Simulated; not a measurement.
A set of 12 reactions (ligand exchange), with CCSD(T)/CBS values in kJ/mol:

```csv
reaction,ΔE
`CS[SiH2]O[SiH3]` + `OBF` → `FBO[SiH3]` + `CS[SiH2]O`,19.9
`C[BH][InH2]` + `O[SiH2]F` → `CBO[SiH2]F` + `[InH3]`,-147.9
`[OH][Cd][F]` + HBr → `[OH][Cd][Br]` + H–F,-115.0
`N[SiH2]S[SiH3]` + `NC[SiH2]S` → `NC[SiH2]S[SiH3]` + `N[SiH2]S`,1.4
`[CH3][Ge]([OH])([OH])[OH]` + H–F → `[CH3][Ge]([OH])([OH])[F]` + H₂O,-32.6
`C[CH2][In]([OH])[OH]` + `O[SiH3]` → `[OH][In]([OH])[O][SiH3]` + `CC`,-57.0
`C#CBP` + `C=N` → `C#CBN=C` + PH₃,-75.5
`[SiH3][C](=S)[GeH3]` + `OC(O)(O)F` → `OC(O)(F)O[SiH3]` + `S=[CH][GeH3]`,-86.4
`C[S][Zn][Cl]` + CH₃SH → `C[S][Zn][S]C` + HCl,50.5
`F[Si](F)(Cl)[GeH3]` + H–F → `F[Si](F)(F)[GeH3]` + HCl,-49.4
`N=CC(O)=C[SiH3]` + `N[SiH2]S` → `N[SiH2]S[SiH3]` + `C=C(O)C=N`,-87.5
`C[SiH2][B](C)[AlH2]` + `CB(N)F` → `CB(F)[NH][AlH2]` + `CB[SiH2]C`,-121.3
```

Gas-phase electronic energies from the program, PBE0-D4/def2-TZVP geometries. CCSD(T)/CBS is the MP2 limit (def2-TZVPP, def2-QZVPP) plus CCSD(T) − MP2 in def2-TZVPP, frozen cores. This one scheme is used for every species. DFT in def2-TZVPP. B3LYP here is the variant with VWN-RPA as its local correlation; programs differ in this. def2 core potentials past Kr. For Br, Cd, Ge, In outer-core shells are correlated without core-valence functions, which leaves a few kJ/mol of doubt a bond. Scalar relativity is left out up to krypton. One conformer a species, not always the lowest. Close contacts that the SMILES don't draw, and that count in the energies: Al···F 2.01 Å in `CB(F)[NH][AlH2]`.

**Question.** Give the mean, mean absolute and largest difference (level minus CCSD(T)/CBS, kJ/mol) for: r2SCAN-D4, B3LYP-D4, ωB97X-V, ωB97M-V, PBE, r2SCAN, PBE0, B3LYP, MP2/def2-TZVPP, CCSD(T)/def2-TZVPP, HF/def2-QZVPP, MP2/def2-QZVPP, HF/CBS(def2), MP2/CBS(def2). (Estimate.)

**Answer.** The program gave:
```json
{"level": "r2SCAN-D4", "mean": "-0.9", "mean absolute": "3.5", "largest": "12.2"}
{"level": "B3LYP-D4", "mean": "-0.6", "mean absolute": "4.8", "largest": "11.2"}
{"level": "ωB97X-V", "mean": "-0.7", "mean absolute": "3.6", "largest": "10.6"}
{"level": "ωB97M-V", "mean": "-1.5", "mean absolute": "3.1", "largest": "-8.9"}
{"level": "PBE", "mean": "3.7", "mean absolute": "8.0", "largest": "22.1"}
{"level": "r2SCAN", "mean": "-0.9", "mean absolute": "3.5", "largest": "12.6"}
{"level": "PBE0", "mean": "1.6", "mean absolute": "4.2", "largest": "16.2"}
{"level": "B3LYP", "mean": "-1.3", "mean absolute": "6.7", "largest": "14.4"}
{"level": "MP2/def2-TZVPP", "mean": "-1.1", "mean absolute": "2.3", "largest": "-6.8"}
{"level": "CCSD(T)/def2-TZVPP", "mean": "-0.1", "mean absolute": "1.8", "largest": "-4.7"}
{"level": "HF/def2-QZVPP", "mean": "-7.0", "mean absolute": "12.3", "largest": "-26.3"}
{"level": "MP2/def2-QZVPP", "mean": "-1.1", "mean absolute": "2.5", "largest": "-8.6"}
{"level": "HF/CBS(def2)", "mean": "-7.0", "mean absolute": "12.4", "largest": "-26.5"}
{"level": "MP2/CBS(def2)", "mean": "-1.0", "mean absolute": "3.3", "largest": "-8.5"}
```

The largest T1 diagnostic in the set is 0.017, for `[OH][Cd][F]` (customary mark 0.02).

CCSD(T)/CBS is a level of theory with its own doubt, and the functionals carry their triple-zeta basis error, so these figures describe this set and don't rank the functionals.

Wall times of runs on species here (2 to 15 atoms): PBE0-D4/def2-TZVPP single point (43 runs), 0.15 to 8.5 s each on 2 to 4 threads, plus one NVIDIA H100 GPU for 2 of the runs; r2SCAN-D4/def2-TZVPP single point (43 runs), 0.45 to 13 s each on 2 to 4 threads, plus one NVIDIA H100 GPU for 2 of the runs; wB97X-V/def2-TZVPP single point (43 runs), 0.4 to 13 s each on 2 to 4 threads, plus one NVIDIA H100 GPU for 2 of the runs; CCSD(T)/def2-QZVPP single point (10 runs), 0.75 s to 4.8 min each on 2 to 4 threads; PBE0-D4/def2-TZVP relaxation (43 runs), 0.65 s to 3.6 min each on 2 to 4 threads, plus one NVIDIA H100 GPU for 2 of the runs; PBE0-D4/def2-TZVP vibrational analysis (34 runs), 0.8 s to 4.1 min each on 2 to 4 threads, plus one NVIDIA H100 GPU for one of the runs. They ran on various AMD EPYC, Arm Neoverse and Intel Xeon processors (where recorded). Some hosts and some GPUs were shared, so the times are rough. The program was a development build.
